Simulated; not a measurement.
Starting geometry of a relaxation: CH5Si2 (charge -1), drawn as [H]/[Si-]=[SiH]/C.

```xyz
8

Si     0.3818     0.3695    -0.3015
C     -1.3192    -0.2776     0.1125
Si     2.0132    -0.4167     0.6099
H      0.5383     1.4486    -1.2878
H     -2.0779     0.2715    -0.4820
H     -1.3717    -1.3591    -0.1286
H     -1.5177    -0.1293     1.1938
H      3.3532     0.0931     0.2837
```
Charge -1, spin multiplicity 1.

Describe the outcome of relaxing it with PBE-D3(BJ)/def2-TZVPD, restricted as run.

After 9 energy evaluations the energy has fallen by 80.4 kJ/mol and the intended bonds are there. The end point (Cs): first-order saddle, 153i cm⁻¹. The lowest imaginary mode moves mainly H5, H6, H7, H4. The symmetry of the start probably held the run here.
Followed downhill from there, the structure relaxes by a further 4.68 kJ/mol and now the bonds are those of the previous point (now against before: another conformation, H–C–Si–Si torsions 0/119/120° against 60/180°). The end point (Cs): minimum.

Final geometry:
Bond lengths (Å): Si1–C2 1.926, Si1–Si3 2.201, Si1–H4 1.525, C2–H5 1.103, C2–H6 1.101, C2–H7 1.103, Si3–H8 1.553; angles (°): C2–Si1–Si3 124.8, C2–Si1–H4 104.4, Si3–Si1–H4 130.8, Si1–C2–H5 112.1, Si1–C2–H6 109.1, Si1–C2–H7 112.1, H5–C2–H6 108.0, H5–C2–H7 107.5, H6–C2–H7 108.0, Si1–Si3–H8 87.9.

Bonds are judged by distance (1.2 times the sum of covalent radii, 1.32 for bridging hydrogen, 1.5 where pieces are held stiffly; atoms across a flat four-ring of two O, N, S or halogen bridges, and doubly bridged s-block atoms, are not joined).
